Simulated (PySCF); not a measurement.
Constitutional and geometric isomers with formula C2H2BN. All species are isolated molecules in the gas phase. Strings in code marks are SMILES. All members: neutral, multiplicity 1. Level: PBE-D3(BJ)/def2-TZVP // B3LYP-D3(BJ)/def2-TZVP (PySCF). Delta-SCF ions had no search for a lower state.  The removal energy is E(N − 1 electrons) − E(N electrons) at the parent's geometry; ε(HOMO) is measured against the vacuum level.

| species | −ε(HOMO) (eV) | vertical ionisation energy (Delta-SCF) (eV) |
|---|---|---|
| `B=C=C=N` | 6.05 | withheld |
| `B=NC#C` | 6.18 | 9.52 |
| `C=BC#N` | 6.42 | 9.76 |
| `B=CC#N` | 6.46 | 9.78 |
| `C#CB=N` | 6.89 | 10.19 |

Problem. Fit vertical ionisation energy (Delta-SCF) = a + b·x to the 4 complete rows by least squares, with x = −ε(HOMO) in eV. Give a, b and the rms residual, and predict the withheld value.

Solution. Means of the 4 rows: x̄ = 6.4875, ȳ = 9.8125 eV. Σ(x − x̄)² = 0.26187 and Σ(x − x̄)(y − ȳ) = 0.24632, so b = 0.941 and a = ȳ − b·x̄ = 3.708 eV. The rms residual is 0.007 eV. At x = 6.05 the line gives 9.40 eV, outside the range of the fitted rows. The run for `B=C=C=N` gave 9.32 eV, so the line is off by 0.08 eV, more than twice the rms residual.

Codes: PySCF.
